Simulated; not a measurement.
P IV, 12 electrons, occupied as [He] 2s2 2p5.5 3s2 3p0.5 (fractional occupations, a model configuration). Method: scalar-relativistic Kohn-Sham, LDA (Slater exchange, Perdew-Wang correlation), spin-polarised, spherical densities, point nucleus; open shells are filled with parallel spins first; computed with a radial shooting solver on a logarithmic mesh with Libxc functionals.

Unscreened Slater integrals over Kohn-Sham orbitals (hartree). They are taken over the spin-up orbitals. Empty in this configuration: 3d.

integral      value
F0(3p,3p)   0.51315
F2(3p,3p)   0.26273
F0(3p,3s)   0.53363
G1(3p,3s)   0.35762
F0(3p,2p)   0.69291
F2(3p,2p)   0.12992
G0(3p,2p)  0.054203
G2(3p,2p)  0.054312
F0(3p,2s)   0.68372
G1(3p,2s)  0.041834
F0(3p,3d)   0.47238
F2(3p,3d)   0.23569
G1(3p,3d)   0.29550
G3(3p,3d)   0.18136
F0(3s,3s)   0.55717
F0(3s,2p)   0.73655
G1(3s,2p)  0.060255
F0(3s,2s)   0.72941
G0(3s,2s)  0.048040
F0(3s,3d)   0.48903
G2(3s,3d)   0.22694
F0(2p,2p)    1.9376
F2(2p,2p)   0.89586
F0(2p,2s)    1.8333
G1(2p,2s)    1.0859
F0(2p,3d)   0.58696
F2(2p,3d)  0.090810
G1(2p,3d)  0.056297
G3(2p,3d)  0.031636
F0(2s,2s)    1.7645
F0(2s,3d)   0.58639
G2(2s,3d)  0.045716
F0(3d,3d)   0.44113
F2(3d,3d)   0.22050
F4(3d,3d)   0.14099

Derived for the open shells (J is the average intra-shell exchange parameter used in DFT+U). 2p: J = F2/5 = 0.1792 hartree. 3p: J = F2/5 = 0.05255 hartree.

Cost: the calculation behind this needed 0.2 s of wall time on one thread (processor not recorded).
